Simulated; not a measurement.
Hg II, 79 electrons, occupied as [Xe] 4f14 5d10 6s(up 0.875, down 0.125) (fractional occupations, a model configuration). Calculated with a radial shooting solver on a logarithmic mesh with Libxc functionals: scalar-relativistic Kohn-Sham, PBE, spin-polarised, spherical densities, finite nucleus; Fermi nuclear charge, rms radius 5.4648 fm.

Normalised radial functions P(r) = r R(r), r in bohr:

| r | 5p up | 5d down |
|---|---|---|
| 0.001145 | 0.0032 | 0.0000 |
| 0.001806 | 0.0068 | 0.0000 |
| 0.002827 | 0.0141 | 0.0001 |
| 0.004425 | 0.0289 | 0.0005 |
| 0.006981 | 0.0585 | 0.0016 |
| 0.01093 | 0.1111 | 0.0051 |
| 0.0171 | 0.1922 | 0.0157 |
| 0.02698 | 0.2815 | 0.0455 |
| 0.04223 | 0.2860 | 0.1128 |
| 0.06663 | 0.0597 | 0.2264 |
| 0.1043 | -0.3328 | 0.3006 |
| 0.1632 | -0.3277 | 0.1307 |
| 0.2575 | 0.3859 | -0.3055 |
| 0.4031 | 0.4922 | -0.3875 |
| 0.636 | -0.6361 | 0.2674 |
| 0.9954 | -1.1400 | 0.8695 |
| 1.558 | -0.5591 | 0.7836 |
| 2.458 | -0.0953 | 0.3673 |
| 3.848 | -0.0046 | 0.0927 |
| 6.022 | 0.0000 | 0.0093 |

5p up: eigenvalue -75.638 eV, 3 radial nodes at r = 0.0716, 0.207, 0.505 bohr, <r> = 1.04 bohr, 90 % of the charge inside 1.51 bohr. 5d down: eigenvalue -18.709 eV, 2 radial nodes at r = 0.189, 0.547 bohr, <r> = 1.46 bohr, 90 % of the charge inside 2.27 bohr.

The calculation behind this took 0.37 s on one thread (processor not recorded).
